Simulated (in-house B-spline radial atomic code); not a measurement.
**U⁶⁵⁺: [Ar] (3d3/2)4 (3d5/2)5**

All numbers are computed (Dirac-Hartree-Fock, average of the jj configuration; Fermi nucleus of rms radius 5.8571 fm) with an all-electron radial atomic-structure program (B-spline basis), not measured.

Effective charges: Z_r = [3n² - l(l+1)]/(2<r>) from the radius, Z_e = n√(-2ε) from the energy, and Slater's rules. Values are occupation-weighted means over j. An effective charge above Z reflects the relativistic contraction of the inner shells.

| shell | electrons | ε (eV) | <r> (bohr) | Z_r | Z_e | Slater |
| --- | --- | --- | --- | --- | --- | --- |
| 1s | 2 | -120790 | 0.01366 | 109.85 | 94.22 | 91.70 |
| 2s | 2 | -26167 | 0.05635 | 106.47 | 87.71 | 87.85 |
| 2p | 6 | -22812 | 0.0524 | 95.42 | 81.89 | 87.85 |
| 3s | 2 | -9563.3 | 0.1436 | 94.01 | 79.54 | 80.75 |
| 3p | 6 | -8588.6 | 0.1456 | 85.85 | 75.37 | 80.75 |
| 3d | 9 | -7660.4 | 0.1326 | 79.20 | 71.18 | 71.20 |

The least bound orbital is 3d5/2 at -7573 eV, while the most diffuse is 3p3/2 (<r> = 0.1511 bohr against 0.1348 bohr): energy order and size order differ.

For the 1s electron the small component carries 12.7 % of the norm, the zero-frequency Breit interaction raises the level by 503.4 eV, self-energy by 350.1 eV, and vacuum polarisation lowers it by 87.22 eV.

The calculation behind this took 0.41 s on one thread (processor not recorded).
